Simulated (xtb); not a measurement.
xtb input (GFN2-xTB):

```bash
xtb mol.xyz --gfn 2 --ohess tight --chrg 0 --uhf 1
```
mol.xyz:
```
14

C     -1.49837907    -0.75966744    -0.15617482
C     -0.32670411     0.05840397     0.40933777
C     -0.32103887     1.45869403    -0.25299016
C      0.98618623    -0.65056862     0.27266739
O      2.02038371     0.10555426     0.91548819
H     -2.45265778    -0.25070501     0.01438714
H     -1.53367958    -1.72163466     0.34929815
H     -1.31846222    -0.90569893    -1.25310865
H     -0.04261767     1.36219256    -1.33078753
H      0.48348258     2.10017588     0.22630407
H     -1.27848172     1.95265143    -0.11244225
H      0.97429493    -1.65800586     0.73238510
H      1.29014955    -0.75584610    -0.80229772
H      2.86879189    -0.44191349     0.79649565
```

Output:

```
-----------------------------------------------------------
     |                   =====================                   |
     |                           x T B                           |
     |                   =====================                   |
     |                         S. Grimme                         |
     |          Mulliken Center for Theoretical Chemistry        |
     |                    University of Bonn                     |
      -----------------------------------------------------------

   xtb is free software: you can redistribute it and/or modify it under
   the terms of the GNU Lesser General Public License as published by
   the Free Software Foundation, either version 3 of the License, or
   (at your option) any later version.

   xtb is distributed in the hope that it will be useful,
   but WITHOUT ANY WARRANTY; without even the implied warranty of
   MERCHANTABILITY or FITNESS FOR A PARTICULAR PURPOSE.  See the
   GNU Lesser General Public License for more details.

   Cite this work as:
   * C. Bannwarth, E. Caldeweyher, S. Ehlert, A. Hansen, P. Pracht,
     J. Seibert, S. Spicher, S. Grimme, WIREs Comput. Mol. Sci., 2020, 11,
     e01493. DOI: 10.1002/wcms.1493

   for GFN2-xTB:
   * C. Bannwarth, S. Ehlert and S. Grimme., J. Chem. Theory Comput., 2019,
     15, 1652-1671. DOI: 10.1021/acs.jctc.8b01176
   for GFN1-xTB:
   * S. Grimme, C. Bannwarth, P. Shushkov, J. Chem. Theory Comput., 2017,
     13, 1989-2009. DOI: 10.1021/acs.jctc.7b00118
   for GFN0-xTB:
   * P. Pracht, E. Caldeweyher, S. Ehlert, S. Grimme, ChemRxiv, 2019, preprint.
     DOI: 10.26434/chemrxiv.8326202.v1
   for GFN-FF:
   * S. Spicher and S. Grimme, Angew. Chem. Int. Ed., 2020, 59, 15665-15673.
     DOI: 10.1002/anie.202004239

   for ALPB and GBSA implicit solvation:
   * S. Ehlert, M. Stahn, S. Spicher, S. Grimme, J. Chem. Theory Comput.,
     2021, 17, 4250-4261. DOI: 10.1021/acs.jctc.1c00471

   for ddCOSMO and CPCM-X implicit solvation:
   * M. Stahn, S. Ehlert, S. Grimme, J. Phys. Chem. A,
     2023, XX, XXXX-XXXX. DOI: 10.1021/acs.jpca.3c04382

   for DFT-D4:
   * E. Caldeweyher, C. Bannwarth and S. Grimme, J. Chem. Phys., 2017,
     147, 034112. DOI: 10.1063/1.4993215
   * E. Caldeweyher, S. Ehlert, A. Hansen, H. Neugebauer, S. Spicher,
     C. Bannwarth and S. Grimme, J. Chem. Phys., 2019, 150, 154122.
     DOI: 10.1063/1.5090222
   * E. Caldeweyher, J.-M. Mewes, S. Ehlert and S. Grimme, Phys. Chem. Chem. Phys.
     2020, 22, 8499-8512. DOI: 10.1039/D0CP00502A

   for sTDA-xTB:
   * S. Grimme and C. Bannwarth, J. Chem. Phys., 2016, 145, 054103.
     DOI: 10.1063/1.4959605

   in the mass-spec context:
   * V. Asgeirsson, C. Bauer and S. Grimme, Chem. Sci., 2017, 8, 4879.
[...]
   6 C    6 C           2     1.4833249     1.4838959     1.4827540
   1 H    8 O           1     0.9624659     0.9624659     0.9624659
   6 C    8 O           1     1.4179799     1.4179799     1.4179799

           -------------------------------------------------
          |               Frequency Printout                |
           -------------------------------------------------
 projected vibrational frequencies (cm⁻¹)
eigval :       -0.00    -0.00     0.00     0.00     0.00     0.00
eigval :       27.31    41.97    79.19   199.24   270.12   297.04
eigval :      360.77   470.27   809.49   930.55   960.19   985.24
eigval :     1001.47  1044.40  1061.09  1183.67  1205.92  1292.53
eigval :     1317.27  1367.70  1387.95  1405.69  1461.22  1465.91
eigval :     1468.61  1477.29  1484.28  2687.63  2851.49  2866.17
eigval :     2872.91  2990.81  3003.90  3011.53  3051.50  3561.78
 reduced masses (amu)
   1:  8.37   2:  9.87   3: 10.81   4: 10.68   5: 12.36   6: 12.42   7:  8.62   8:  2.36
   9:  1.45  10:  9.37  11:  6.03  12:  5.37  13:  8.09  14: 11.07  15:  9.50  16:  4.73
  17:  3.12  18:  4.78  19:  5.56  20:  5.42  21: 11.04  22:  2.89  23:  2.87  24:  7.67
  25:  9.48  26:  5.44  27:  3.17  28:  2.82  29:  1.74  30:  1.91  31:  1.58  32:  1.71
  33:  1.65  34:  1.74  35:  1.61  36:  1.74  37:  1.74  38:  1.63  39:  1.53  40:  1.80
Molecule has no symmetry elements
It seems to be the C1 point group
  41:  1.73  42:  1.88
 IR intensities (km·mol⁻¹)
   1:  1.83   2:  0.25   3:  0.31   4:  0.05   5:  0.11   6:  0.31   7:  5.32   8:  0.94
   9:  0.56  10: 21.88  11: 77.55  12: 66.33  13:  1.08  14:  4.88  15:  1.63  16:  9.43
  17:  1.54  18:  9.99  19:  3.10  20: 16.24  21: 74.57  22: 91.18  23:  7.10  24: 24.45
  25: 17.14  26: 12.63  27:  7.38  28:  4.07  29:  1.64  30:  1.33  31:  2.26  32:  5.95
  33:  2.11  34: 85.13  35: 71.57  36: 26.70  37: 65.17  38: 27.81  39: 36.75  40: 40.11
  41: 11.02  42:  6.44
 Raman intensities (Ä⁴*amu⁻¹)
   1:  0.00   2:  0.00   3:  0.00   4:  0.00   5:  0.00   6:  0.00   7:  0.00   8:  0.00
   9:  0.00  10:  0.00  11:  0.00  12:  0.00  13:  0.00  14:  0.00  15:  0.00  16:  0.00
  17:  0.00  18:  0.00  19:  0.00  20:  0.00  21:  0.00  22:  0.00  23:  0.00  24:  0.00
  25:  0.00  26:  0.00  27:  0.00  28:  0.00  29:  0.00  30:  0.00  31:  0.00  32:  0.00
  33:  0.00  34:  0.00  35:  0.00  36:  0.00  37:  0.00  38:  0.00  39:  0.00  40:  0.00
  41:  0.00  42:  0.00
 output can be read by thermo (or use thermo option).
 writing <g98.out> molden fake output.
 recommended (thermochemical) frequency scaling factor: 1.0
           -------------------------------------------------
          |             Thermodynamic Functions             |
           -------------------------------------------------

c1  symmetry found (for desy threshold:  0.10E+00) used in thermo

          ...................................................
          :                      SETUP                      :
          :.................................................:
          :  # frequencies                          36      :
          :  # imaginary freq.                       0      :
          :  linear?                             false      :
          :  only rotor calc.                    false      :
          :  symmetry                               c1      :
          :  rotational number                       1      :
          :  scaling factor                  1.0000000      :
          :  rotor cutoff                   50.0000000 cm⁻¹ :
          :  imag. cutoff                  -20.0000000 cm⁻¹ :
          :.................................................:

    mode    ω/cm⁻¹     T·S(HO)/kcal·mol⁻¹    T·S(FR)/kcal·mol⁻¹   T·S(vib)
   ------------------------------------------------------------------------
       1     27.31    -1.79368 (  8.17%)    -1.23436 ( 91.83%)    -1.28005
       2     41.97    -1.53954 ( 33.18%)    -1.10748 ( 66.82%)    -1.25086
       3     79.19    -1.16600 ( 86.29%)    -0.91984 ( 13.71%)    -1.13225
       4    199.24    -0.63806 ( 99.60%)    -0.64680 (  0.40%)    -0.63809
       5    270.12    -0.47567 ( 99.88%)    -0.55669 (  0.12%)    -0.47577
       6    297.04    -0.42741 ( 99.92%)    -0.52857 (  0.08%)    -0.42749
   ------------------------------------------------------------------------

   temp. (K)  partition function   enthalpy   heat capacity  entropy
                                   cal/mol     cal/K/mol   cal/K/mol   J/K/mol
 298.15  VIB   600.                 3113.513     16.729     20.351
         ROT  0.101E+06              888.752      2.981     25.875
         INT  0.604E+08             4002.266     19.710     46.226
         TR   0.605E+27             1481.254      4.968     38.767
         TOT                        5483.5195    24.6780    84.9929   355.6105

       T/K    H(0)-H(T)+PV         H(T)/Eh          T*S/Eh         G(T)/Eh
   ------------------------------------------------------------------------
    298.15    0.873854E-02    0.127099E+00    0.403829E-01    0.867158E-01
   ------------------------------------------------------------------------

         :::::::::::::::::::::::::::::::::::::::::::::::::::::
         ::                  THERMODYNAMIC                  ::
         :::::::::::::::::::::::::::::::::::::::::::::::::::::
         :: total free energy         -17.048107296051 Eh   ::
         ::.................................................::
         :: total energy              -17.134823143918 Eh   ::
Note: The following floating-point exceptions are signalling: IEEE_UNDERFLOW_FLAG IEEE_DENORMAL
normal termination of xtb
         :: zero point energy           0.118360195082 Eh   ::
         :: G(RRHO) w/o ZPVE           -0.031644347214 Eh   ::
         :: G(RRHO) contrib.            0.086715847868 Eh   ::
         :::::::::::::::::::::::::::::::::::::::::::::::::::::

optimized geometry written to: xtbopt.xyz

           -------------------------------------------------
          | TOTAL ENERGY              -17.134823143918 Eh   |
          | TOTAL ENTHALPY            -17.007724404314 Eh   |
          | TOTAL FREE ENERGY         -17.048107296051 Eh   |
          | GRADIENT NORM               0.000614708426 Eh/α |
          | HOMO-LUMO GAP               9.008270974917 eV   |
           -------------------------------------------------

------------------------------------------------------------------------
------------------------------------------------------------------------
 total:
 SCF:
 ANC optimizer:
 analytical hessian:
```
